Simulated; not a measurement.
Reactions of `[NH2][Ga]([SH])[SH]`.

Calculated with an electronic-structure code (gas phase, PBE0-D4/def2-TZVP geometries, no zero-point term in ΔE). CCSD(T)/CBS adds triple-zeta CCSD(T) − MP2 to the extrapolated MP2 energy (def2 sets, frozen cores). DFT in def2-TZVPP. For Ga, Ge outer-core shells are correlated without core-valence functions, which leaves a few kJ/mol of doubt a bond. Scalar relativity is left out up to krypton. One conformer a species, not always the lowest.

```csv
reaction,ωB97M-V (kJ/mol),CCSD/CBS(def2) (kJ/mol),CCSD(T)/CBS(def2) (kJ/mol)
`[NH2][Ga]([SH])[SH]` + `F[CH2][GeH3]` → `[NH2][Ga]([F])[SH]` + `S[CH2][GeH3]`,-49,-53,-54
`[NH2][Ga]([SH])[SH]` + `C=C(N)O` → `[NH2][Ga]([NH2])[SH]` + `C=C(O)S`,74,67,64
`[NH2][Ga]([SH])[SH]` + `O[SiH2][SiH2][SiH2]F` → `[NH2][Ga]([SH])[SiH2]F` + `O[SiH2][SiH2]S`,15,20,19
`[NH2][Ga]([SH])[SH]` + `FCS[SiH3]` → `[F][Ga]([SH])[SH]` + `NCS[SiH3]`,-53,-52,-52
```

Largest T1 diagnostic: 0.013, for `[F][Ga]([SH])[SH]`.

Wall times of runs on species here: PBE0-D4/def2-TZVP vibrational analysis (11 runs), 51 s to 2.7 min each. They ran on 2 to 4 threads of various Arm Neoverse and Intel Xeon processors (where recorded). Some shared hosts; development build.
